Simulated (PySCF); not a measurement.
CSi (SMILES [C]=[Si]), triplet, geometry from GFN2-xTB; PySCF with PBE/def2-SVP, TDA.

A correct input:

Here is a job for PySCF.
```python
from pyscf import gto, scf, dft, tdscf

mol = gto.Mole()
mol.atom = '''
    Si   -0.00000000   -0.00000000   -0.51650126
    C     0.00000000    0.00000000    1.20516961
'''
mol.basis = 'def2-svp'
mol.spin = 2
mol.verbose = 4
mol.build()

mf = dft.UKS(mol)
mf.xc = 'pbe'
mf.kernel()
td = mf.TDA()
td.nstates = 5
td.kernel()
td.analyze()
```

It converges to -327.05160 Eh.

Edit:
```diff
 '''
-mol.basis = 'def2-svp'
+mol.basis = 'sto-3g'
 mol.spin = 2
```

Task: What does the program do after this edit?

Result: A minimal basis was used for excited states. The run ends without an error and gives excitation energies of 0.20, 0.95, 3.58, 3.65, 3.90 eV, where the correct input gives 0.22, 0.79, 2.94, 2.94, 3.16 eV. In both runs the lowest root is not a true excitation: it is the other component of the degenerate ³Π ground state, lifted from zero because the UKS determinant fills the two π orbitals unequally.

Edit:
```diff
 mf.kernel()
-td = mf.TDA()
+td = mf.TDDFT_TDA()
 td.nstates = 5
```

Task: What happens when this is run?

Result: The class name is misspelt. The run stops with an error: `AttributeError: 'UKS' object has no attribute 'TDDFT_TDA'`.

Edit:
```diff
 td.nstates = 5
+td.analyze()
 td.kernel()
-td.analyze()
```

Task: What happens when this is run?

Result: td.analyze() was called ahead of td.kernel(). The run stops with an error: `TypeError: unsupported operand type(s) for *: 'NoneType' and 'float'`.
